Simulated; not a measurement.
Values are calculated unless marked as measured or tabulated.
All-electron atom: Rh4+ in [Kr] 4d5. Code: a radial shooting solver on a logarithmic mesh with Libxc functionals. Model: scalar-relativistic Kohn-Sham, BLYP, spin-polarised, spherical densities, finite nucleus; open shells are filled with parallel spins first (spin-orbit coupling, left out, can overturn this in heavy ions); Fermi nuclear charge, rms radius 4.4945 fm.

Unscreened Slater integrals over Kohn-Sham orbitals (eV). They are taken over the spin-up orbitals.

integral,value
"F0(4d,4d)",18.858
"F2(4d,4d)",9.6038
"F4(4d,4d)",6.3470
"F0(4d,4p)",20.704
"F2(4d,4p)",10.416
"G1(4d,4p)",13.136
"G3(4d,4p)",8.0880
"F0(4d,4s)",21.347
"G2(4d,4s)",9.7338
"F0(4d,3d)",25.247
"F2(4d,3d)",5.0304
"F4(4d,3d)",2.2278
"G0(4d,3d)",1.6237
"G2(4d,3d)",1.8626
"G4(4d,3d)",1.4118
"F0(4p,4p)",23.255
"F2(4p,4p)",12.261
"F0(4p,4s)",24.195
"G1(4p,4s)",16.470
"F0(4p,3d)",30.055
"F2(4p,3d)",7.1385
"G1(4p,3d)",2.2838
"G3(4p,3d)",2.2213
"F0(4s,4s)",25.279
"F0(4s,3d)",32.184
"G2(4s,3d)",2.6456
"F0(3d,3d)",66.868
"F2(3d,3d)",33.152
"F4(3d,3d)",21.111

Derived for the open shells (J is the average intra-shell exchange parameter used in DFT+U). 4d: Racah B = F2/49 - 5 F4/441 = 0.1240 eV, C = 35 F4/441 = 0.5037 eV, C/B = 4.06, F4/F2 = 0.661, J = (F2 + F4)/14 = 1.139 eV.

Timing: the run behind this needed 0.14 s on one thread (processor not recorded).
